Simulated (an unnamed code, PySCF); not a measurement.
rubidium atom (Rb), doublet (all electrons, no relativity). Base run: CASSCF(5,5)/STO-3G in PySCF.

The PySCF input:
```python
from pyscf import gto, scf, mcscf
import numpy

mol = gto.Mole()
mol.atom = '''
    Rb    0.00000000    0.00000000    0.00000000
'''
mol.basis = 'sto-3g'
mol.spin = 1
mol.verbose = 4
mol.build()

mf = scf.ROHF(mol)
mf.kernel()
mc = mcscf.CASSCF(mf, 5, 5)
mc.fix_spin_(ss=0.75)
mc.kernel()
occ = numpy.linalg.eigvalsh(mc.fcisolver.make_rdm1(mc.ci, mc.ncas, mc.nelecas))[::-1]
ss = mc.fcisolver.spin_square(mc.ci, mc.ncas, mc.nelecas)[0]
print('natural occupations', occ.round(4), ' <S^2>', round(ss, 4))
```

Programs used: unnamed code, PySCF; a row that names a program was run with it.

Variants of this job, named by their change:

```
change                                                ΔE vs base (mEh)       natural occupations  <S^2> of the state
----------------------------------------------------  ----------------  ------------------------  ------------------
base                                                             0.000  2.00 2.00 1.00 0.00 0.00                0.75
solver = newton                                                  0.000  2.00 2.00 1.00 0.00 0.00                0.75
code = unnamed; correction = SC-NEVPT2, all electrons           -10.920                         -                   -
fix_spin_ = off                                                  0.000  2.00 2.00 1.00 0.00 0.00                0.75
active space = 5 electrons, 4 orbitals                      (withheld)                (withheld)                0.75
conv_tol = 1e-5                                                  0.001  2.00 2.00 1.00 0.00 0.00                0.75
correction = SC-NEVPT2                                         -10.920  2.00 2.00 1.00 0.00 0.00                0.75
code = unnamed                                                    0.000                         -                   -
orbitals = fixed (CASCI); correction = SC-NEVPT2               -10.555  2.00 2.00 1.00 0.00 0.00                0.75
state_average = 2 states                                         0.068                         -                   -
orbitals = fixed (CASCI)                                         3.051  2.00 2.00 1.00 0.00 0.00                0.75
```

Q: Some entries are withheld; supply them.

A: 
- active space = 5 electrons, 4 orbitals, ΔE vs base (mEh): 4.517
- active space = 5 electrons, 4 orbitals, natural occupations: 2.00 2.00 1.00 0.00

Active orbitals are taken around the Fermi level unless the row says otherwise; CASSCF can end in different local minima, and two programs can end on different orbitals. State-averaged rows give the lowest state. Here the (5,5) window holds 5s with only two of the three 4p and two of the three 5p orbitals, so it breaks the atom's spherical symmetry. The fixed-orbital (CASCI) rows therefore depend on how the SCF happened to orient these degenerate orbitals, and can change from run to run.

Open shells are given as the SCF converged; they aren't shown to be the lowest states, and a large step between rows can be another state.
